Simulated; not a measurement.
Reaction (hydrogenolysis of a C–Si bond): `C[SiH2]C1[SiH2][SiH2]1` + H₂ → `C1[SiH2][SiH2]1` + `C[SiH3]`

Computed with an electronic-structure code on PBE0-D4/def2-TZVP structures; ΔE is electronic, products minus reactants. CBS: MP2 limit from def2 TZ/QZ plus the TZ coupled-cluster correction, frozen cores. This one scheme is used for every species. Each species was taken in one conformer, which may not be the lowest. Close contacts that the SMILES don't draw, and that count in the energies: H···Si 1.62 Å in `C[SiH2]C1[SiH2][SiH2]1`.

| species | CCSD(T)/CBS(def2) energy (Eh) |
| --- | --- |
| `C[SiH2]C1[SiH2][SiH2]1` | -949.32183 |
| H₂ | -1.17544 |
| `C1[SiH2][SiH2]1` | -619.77066 |
| `C[SiH3]` | -330.73916 |

Task: Work out ΔE.

Result: ΔE = (-619.77066) + (-330.73916) − (-949.32183) − (-1.17544) = -0.01255 Eh = -7.9 kcal/mol.

Largest T1 diagnostic among the species: 0.014.

In def2-TZVPP, CCSD(T) changes the Hartree–Fock value by +11.8 kcal/mol (the triples alone add +2.1 kcal/mol) and MP2 changes it by +13.2 kcal/mol. From PBE to PBE0 (25 % exact exchange), in def2-TZVPP and without D4, ΔE moves by −1.3 kcal/mol.

Wall times of runs on species here: PBE0-D4/def2-TZVP vibrational analysis (3 runs), 0.15 to 73 s each. They ran on 2 to 4 threads of AMD EPYC 7B13 or Arm Neoverse V2 (where recorded). Some shared hosts; development build.
